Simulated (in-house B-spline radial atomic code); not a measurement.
Whole-atom quantities along the 91-electron series, configuration 1s2 2s2 2p6 3s2 3p6 3d10 4s2 4p6 4d10 4f14 5s2 5p6 5d10 5f5/2(5) 6s2 6p6. Breit and QED terms are first order and not part of the total energy; the density at the nucleus is averaged over the nuclear charge. Computed with a radial B-spline atomic code at the basis-set limit: Dirac-Hartree-Fock, jj configuration that fills j = l - 1/2 first, finite nuclei.

For ions that NIST doesn't list, the configuration is carried over from the isoelectronic series.

| ion | Z | E/Z² (Eh) | Σ<r²> (bohr²) | n(0)/Z³ (bohr⁻³) | Lamb diamagnetic shielding (ppm) | repulsion over attraction | Breit energy (eV) | vacuum polarisation (eV) |
| --- | --- | --- | --- | --- | --- | --- | --- | --- |
| Rg20+ | 111 | -3.7353 | 18.894 | 19.431 | 20040.6 | 0.11329 | 2027.28 | -738.93 |
| Cn21+ | 112 | ? | ? | ? | ? | ? | ? | ? |
| Fl23+ | 114 | -3.8096 | 16.757 | 23.3 | 21284.9 | 0.10886 | 2258.04 | -904.44 |
| Mc24+ | 115 | -3.8351 | 16.128 | 24.856 | 21727 | 0.10735 | 2340.63 | -968.78 |
| Lv25+ | 116 | -3.8611 | 15.534 | 26.453 | 22182.3 | 0.10584 | 2426.15 | -1037.59 |
| Ts26+ | 117 | ? | ? | ? | ? | ? | ? | ? |
| Og27+ | 118 | -3.9144 | 14.442 | 30.152 | 23142.8 | 0.10278 | 2607.07 | -1192.92 |

(1) Fill in the row of Cn21+.

(2) Fill in the row of Ts26+.

(3) With what power of Z does the column «vacuum polarisation (eV)» change over this range?

Answers

(1) E/Z² (Eh): -3.7597; Σ<r²> (bohr²): 18.136; n(0)/Z³ (bohr⁻³): 20.623; Lamb diamagnetic shielding (ppm): 20443; repulsion over attraction: 0.11182; Breit energy (eV): 2101.53; vacuum polarisation (eV): -790.06.

(2) E/Z² (Eh): -3.8875; Σ<r²> (bohr²): 14.973; n(0)/Z³ (bohr⁻³): 28.231; Lamb diamagnetic shielding (ppm): 22654.2; repulsion over attraction: 0.10432; Breit energy (eV): 2514.93; vacuum polarisation (eV): -1112.26.

(3) A fit of the logarithm of its size against log Z from Z = 111 to 118 has slope 7.82.

Cost: 7 timed runs behind this took 0.91 to 1.8 s of wall time each (median 1.4 s), on one thread (processor not recorded).
